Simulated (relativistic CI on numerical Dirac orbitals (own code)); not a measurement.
**Electric-dipole lines of Fl LXII**

These numbers are calculated, not measured: Dirac-Coulomb-Breit CI, KLI orbitals optimised for each configuration, QED by a radiative potential, unscaled Slater integrals (own radial code, finite nucleus).

Configurations in the expansion (outside the closed core [Ar] 3d10): 4s²4p⁶4d¹⁰4f⁷, 4s²4p⁶4d⁹4f⁸, 4s²4p⁶4d¹⁰4f⁶5s, 4s²4p⁵4d¹⁰4f⁸, 4s²4p⁶4d¹⁰4f⁵5s², 4s²4p⁶4d¹⁰4f⁶5p, 4s4p⁶4d¹⁰4f⁸, 4s²4p⁶4d¹⁰4f⁶6s, 4p⁶4d¹⁰4f⁹, 4p⁶4d¹⁰4f⁷5s². Levels of other configurations are missing.

```tsv
λ vac (nm)	Lower	Upper	A (s⁻¹)	gf	Branching (%)
2.2717	4s²4p⁶4d¹⁰4f⁷ ⁴D°7/2 [1]	4s²4p⁶4d⁹4f⁸ ⁴F9/2 [399]	2.23e+10	1.72e-02	3.5
2.2731	4s²4p⁶4d¹⁰4f⁷ ⁴D°7/2 [1]	4s²4p⁶4d⁹4f⁸ ⁴D7/2 [398]	6.83e+10	4.23e-02	71.9
2.2815	4s²4p⁶4d¹⁰4f⁷ ⁴D°7/2 [1]	4s²4p⁶4d⁹4f⁸ ²G7/2 [389]	6.38e+10	3.98e-02	52.5
2.2846	4s²4p⁶4d¹⁰4f⁷ ⁴D°7/2 [1]	4s²4p⁶4d⁹4f⁸ ⁴P5/2 [387]	6.00e+12	2.81e+00	99.4
2.2893	4s²4p⁶4d¹⁰4f⁷ ⁴D°7/2 [1]	4s²4p⁶4d⁹4f⁸ ⁴D7/2 [382]	7.33e+12	4.61e+00	99.7
2.2925	4s²4p⁶4d¹⁰4f⁷ ⁴D°7/2 [1]	4s²4p⁶4d⁹4f⁸ ⁴D5/2 [379]	6.63e+11	3.13e-01	90.4
2.2948	4s²4p⁶4d¹⁰4f⁷ ⁴D°7/2 [1]	4s²4p⁶4d⁹4f⁸ ⁶F7/2 [376]	8.44e+11	5.33e-01	94.0
2.2971	4s²4p⁶4d¹⁰4f⁷ ⁴D°7/2 [1]	4s²4p⁶4d⁹4f⁸ ⁴P5/2 [371]	1.62e+12	7.68e-01	96.6
2.2996	4s²4p⁶4d¹⁰4f⁷ ⁴D°7/2 [1]	4s²4p⁶4d⁹4f⁸ ⁴F7/2 [369]	5.59e+11	3.55e-01	78.2
2.3153	4s²4p⁶4d¹⁰4f⁷ ⁴D°7/2 [1]	4s²4p⁶4d⁹4f⁸ ⁶D9/2 [359]	2.45e+10	1.97e-02	18.3
2.3280	4s²4p⁶4d¹⁰4f⁷ ⁴D°7/2 [1]	4s²4p⁶4d⁹4f⁸ ⁴G9/2 [354]	2.26e+10	1.84e-02	17.7
2.3614	4s²4p⁶4d¹⁰4f⁷ ⁴D°7/2 [1]	4s²4p⁶4d⁹4f⁸ ⁴F9/2 [344]	4.72e+12	3.95e+00	99.7
2.4349	4s²4p⁶4d¹⁰4f⁷ ⁶P°7/2 [2]	4s²4p⁶4d⁹4f⁸ ⁴F9/2 [399]	3.81e+11	3.39e-01	60.0
2.4495	4s²4p⁶4d¹⁰4f⁷ ⁴D°7/2 [1]	4s²4p⁶4d⁹4f⁸ ⁴F9/2 [338]	3.69e+10	3.32e-02	73.7
2.4632	4s²4p⁶4d¹⁰4f⁷ ⁶P°7/2 [2]	4s²4p⁶4d⁹4f⁸ ²G9/2 [374]	5.59e+10	5.09e-02	49.3
2.4670	4s²4p⁶4d¹⁰4f⁷ ⁶P°7/2 [2]	4s²4p⁶4d⁹4f⁸ ⁴F7/2 [369]	2.06e+10	1.50e-02	2.9
2.4698	4s²4p⁶4d¹⁰4f⁷ ⁶P°7/2 [2]	4s²4p⁶4d⁹4f⁸ ⁴G9/2 [367]	2.22e+10	2.03e-02	32.2
2.4723	4s²4p⁶4d¹⁰4f⁷ ⁴H°9/2 [3]	4s²4p⁶4d⁹4f⁸ ⁴G11/2 [400]	1.90e+10	2.09e-02	23.0
2.4726	4s²4p⁶4d¹⁰4f⁷ ⁴H°9/2 [3]	4s²4p⁶4d⁹4f⁸ ⁴F9/2 [399]	6.49e+10	5.95e-02	10.2
2.4845	4s²4p⁶4d¹⁰4f⁷ ⁴H°9/2 [3]	4s²4p⁶4d⁹4f⁸ ⁶G11/2 [388]	5.97e+10	6.63e-02	51.0
2.4850	4s²4p⁶4d¹⁰4f⁷ ⁶P°7/2 [2]	4s²4p⁶4d⁹4f⁸ ⁶D9/2 [359]	8.56e+10	7.92e-02	63.9
2.4947	4s²4p⁶4d¹⁰4f⁷ ⁴H°9/2 [3]	4s²4p⁶4d⁹4f⁸ ⁴G11/2 [381]	7.53e+10	8.43e-02	59.8
2.4988	4s²4p⁶4d¹⁰4f⁷ ²H°11/2 [6]	4s²4p⁶4d⁹4f⁸ ⁴G11/2 [400]	2.89e+10	3.24e-02	34.8
2.4996	4s²4p⁶4d¹⁰4f⁷ ⁴H°9/2 [3]	4s²4p⁶4d⁹4f⁸ ⁴G11/2 [377]	6.38e+10	7.17e-02	63.7
2.4997	4s²4p⁶4d¹⁰4f⁷ ⁶P°7/2 [2]	4s²4p⁶4d⁹4f⁸ ⁴G9/2 [354]	6.62e+10	6.20e-02	51.9
2.5000	4s²4p⁶4d¹⁰4f⁷ ⁴K°17/2 [5]	4s²4p⁶4d⁹4f⁸ ⁴L19/2 [383]	3.67e+10	6.87e-02	70.1
2.5008	4s²4p⁶4d¹⁰4f⁷ ⁴D°7/2 [1]	4s²4p⁶4d⁹4f⁸ ⁴F9/2 [334]	1.87e+11	1.75e-01	88.8
2.5016	4s²4p⁶4d¹⁰4f⁷ ²F°7/2 [7]	4s²4p⁶4d⁹4f⁸ ⁴F9/2 [399]	1.11e+11	1.04e-01	17.5
2.5018	4s²4p⁶4d¹⁰4f⁷ ⁴F°5/2 [4]	4s²4p⁶4d⁹4f⁸ ⁶F7/2 [376]	2.64e+10	1.99e-02	2.9
2.5031	4s²4p⁶4d¹⁰4f⁷ ²H°11/2 [6]	4s²4p⁶4d⁹4f⁸ ²I13/2 [397]	1.49e+10	1.96e-02	13.2
2.5065	4s²4p⁶4d¹⁰4f⁷ ²F°7/2 [7]	4s²4p⁶4d⁹4f⁸ ²G9/2 [394]	3.21e+10	3.02e-02	32.6
2.5076	4s²4p⁶4d¹⁰4f⁷ ⁴F°5/2 [4]	4s²4p⁶4d⁹4f⁸ ⁴F7/2 [369]	7.16e+10	5.40e-02	10.0
2.5156	4s²4p⁶4d¹⁰4f⁷ ⁴K°17/2 [5]	4s²4p⁶4d⁹4f⁸ ⁴L19/2 [368]	4.13e+10	7.84e-02	56.5
2.5184	4s²4p⁶4d¹⁰4f⁷ ²H°11/2 [6]	4s²4p⁶4d⁹4f⁸ ⁴H13/2 [384]	1.50e+10	2.00e-02	29.7
2.5207	4s²4p⁶4d¹⁰4f⁷ ⁴H°9/2 [3]	4s²4p⁶4d⁹4f⁸ ⁶F11/2 [362]	4.67e+10	5.34e-02	64.0
2.5213	4s²4p⁶4d¹⁰4f⁷ ²I°13/2 [8]	4s²4p⁶4d⁹4f⁸ ⁴I15/2 [386]	4.92e+10	7.50e-02	50.8
2.5272	4s²4p⁶4d¹⁰4f⁷ ²G°9/2 [9]	4s²4p⁶4d⁹4f⁸ ⁶G11/2 [388]	2.19e+10	2.51e-02	18.6
2.5323	4s²4p⁶4d¹⁰4f⁷ ⁴H°9/2 [3]	4s²4p⁶4d⁹4f⁸ ⁶F11/2 [356]	3.85e+10	4.44e-02	49.8
2.5415	4s²4p⁶4d¹⁰4f⁷ ⁴I°15/2 [11]	4s²4p⁶4d⁹4f⁸ ⁴I15/2 [386]	2.42e+10	3.74e-02	24.9
2.5444	4s²4p⁶4d¹⁰4f⁷ ⁴H°11/2 [12]	4s²4p⁶4d⁹4f⁸ ²I13/2 [397]	7.34e+10	9.97e-02	64.8
2.5508	4s²4p⁶4d¹⁰4f⁷ ⁴H°9/2 [3]	4s²4p⁶4d⁹4f⁸ ⁶G11/2 [349]	1.22e+10	1.43e-02	26.2
2.5598	4s²4p⁶4d¹⁰4f⁷ ⁴F°5/2 [4]	4s²4p⁶4d⁹4f⁸ ⁶P7/2 [347]	2.01e+10	1.58e-02	29.9
2.5639	4s²4p⁶4d¹⁰4f⁷ ⁴K°17/2 [5]	4s²4p⁶4d⁹4f⁸ ⁴L19/2 [348]	1.35e+10	2.67e-02	36.4
2.5808	4s²4p⁶4d¹⁰4f⁷ ²I°13/2 [14]	4s²4p⁶4d⁹4f⁸ ⁴I15/2 [378]	2.23e+10	3.56e-02	37.8
2.8318	4s²4p⁶4d¹⁰4f⁷ ⁴K°17/2 [5]	4s²4p⁶4d⁹4f⁸ ⁶I17/2 [328]	9.65e+09	2.09e-02	50.3
```

Terms are leading LS components. Brackets give the number of a level in order of energy, since labels repeat. The list gives strong lines, with weight on those to low levels, without lines whose two gauges differ by over a factor of 2.5, among the lowest 400 of 8893 levels, so that lines to higher ones, which can be the strongest, are missing. Levels whose partners in the same complex of configurations lie outside the list can be far off, and so can their lines. Rates are taken at the computed energies, electric ones in the length gauge.

At this charge energies of transitions that change n are usually good to better than 1 %, and those within a shell (Δn = 0) to a few per cent.

LS names give the leading component of a level, which can be under half, so a name can repeat, a term be missing and a line seem to break the LS rules.

The calculation behind this needed 7.8 s on one thread (processor not recorded).
